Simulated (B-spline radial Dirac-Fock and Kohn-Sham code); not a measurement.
**Bk⁵²⁺: scattering cross sections and density moments**

System: Bk⁵²⁺, 1s2 2s2 2p6 3s2 3p6 3d10 4s2 4p6 4d9.

These are calculated numbers from a radial atomic solver; the model is relativistic Hartree-Fock (Dirac-Fock) wave functions, averaged over the configuration.

| Property | Result |
| --- | --- |
| Sum of ⟨r⟩ | 7.739 bohr |
| Sum of ⟨r²⟩ | 2.028 bohr² |
| Sum of ⟨1/r⟩ | 771.25 per bohr |
| Langevin diamagnetic susceptibility | -1.61 × 10⁻⁶ cm³/mol |
| Lamb shielding (α²/3)Σ⟨1/r⟩ | 13690 ppm |

Coherent scattering is the Thomson cross section weighted by f₀², without anomalous dispersion; incoherent scattering is Klein-Nishina weighted by S. The Lamb formula is the non-relativistic shielding expression. Electron correlation is left out. A dash stands where the photon energy is too low for the impulse approximation behind that column.

| hν (keV) | coherent (b) | incoherent (b) | incoherent per electron (b) |
| --- | --- | --- | --- |
| 5 | 1278 | – | – |
| 8.0478 | 1180 | – | – |
| 10 | 1105 | – | – |
| 20 | 719.0 | 5.606 | 0.125 |
| 30 | 476.2 | 8.465 | 0.188 |
| 50 | 257.4 | 12.08 | 0.268 |
| 500 | 5.579 | 12.22 | 0.272 |
| 1000 | 1.500 | 9.257 | 0.206 |

Incoherent scattering overtakes coherent scattering between 50 and 500 keV.
